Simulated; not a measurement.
Reactions of F3In (`[F][In]([F])[F]`).

Calculated with an electronic-structure code (gas phase, PBE0-D4/def2-TZVP geometries, no zero-point term in ΔE). CBS: MP2 limit from def2 TZ/QZ plus the TZ coupled-cluster correction, frozen cores. This one scheme is used for every species. Functionals use def2-TZVPP. Elements past krypton have def2 core potentials. For Cd, Ge, In, Se, Sn outer-core shells are correlated without core-valence functions, which leaves a few kJ/mol of doubt a bond. Scalar relativity is left out up to krypton. One conformer a species, not always the lowest.

```tsv
reaction	CCSD(T)/CBS(def2) (kJ/mol)
`[F][In]([F])[F]` + `O=C=[N][SnH3]` → `O=C=[N][In]([F])[F]` + `[F][SnH3]`	?
`[F][In]([F])[F]` + `C#N` → `N#[C][In]([F])[F]` + H–F	11
`[F][In]([F])[F]` + `CC(C)(C)N[Si](F)(F)F` → `CC(C)(C)[NH][In]([F])[F]` + silicon tetrafluoride	-60
`[F][In]([F])[F]` + CH₃OH → `C[O][In]([F])[F]` + H–F	?
`[F][In]([F])[F]` + `C[S][Cd][Cl]` → `C[S][In]([F])[F]` + `[F][Cd][Cl]`	-4
`[F][In]([F])[F]` + `C[Se][GeH2][OH]` → `C[Se][In]([F])[F]` + `[OH][GeH2][F]`	-85
`[F][In]([F])[F]` + H₂O → `[OH][In]([F])[F]` + H–F	15
`[F][In]([F])[F]` + `[SiH3]O[SiH2]O[SiH3]` → `[F][In]([F])[O][SiH3]` + `F[SiH2]O[SiH3]`	?
`[F][In]([F])[F]` + `C[N](C)[Sn][Cl]` → `[F][In]([F])[Cl]` + `C[N](C)[Sn][F]`	-36
`[F][In]([F])[F]` + tert-butylamine → `CC(C)(C)[NH][In]([F])[F]` + H–F	7
```

(1) Fill in the missing values. (Best estimate.)

Largest T1 diagnostic: 0.018, for `O=C=[N][In]([F])[F]`.

## Answers

(1) The calculation gave: `[F][In]([F])[F]` + `O=C=[N][SnH3]` → `O=C=[N][In]([F])[F]` + `[F][SnH3]`: -19.0 kJ/mol; `[F][In]([F])[F]` + CH₃OH → `C[O][In]([F])[F]` + H–F: +18.6 kJ/mol; `[F][In]([F])[F]` + `[SiH3]O[SiH2]O[SiH3]` → `[F][In]([F])[O][SiH3]` + `F[SiH2]O[SiH3]`: -21.8 kJ/mol.

Wall-clock times of runs on species here (2 to 19 atoms): PBE0-D4/def2-TZVPP single point (27 runs), 0.15 to 15 s each on 2 to 5 threads, plus one NVIDIA H100 GPU for 2 of the runs; PBE0-D4/def2-TZVP vibrational analysis (24 runs), 0.8 s to 5.1 min each on 2 to 4 threads. They ran on various AMD EPYC and Arm Neoverse processors (where recorded). Some hosts and some GPUs were shared, and the program was a development build.
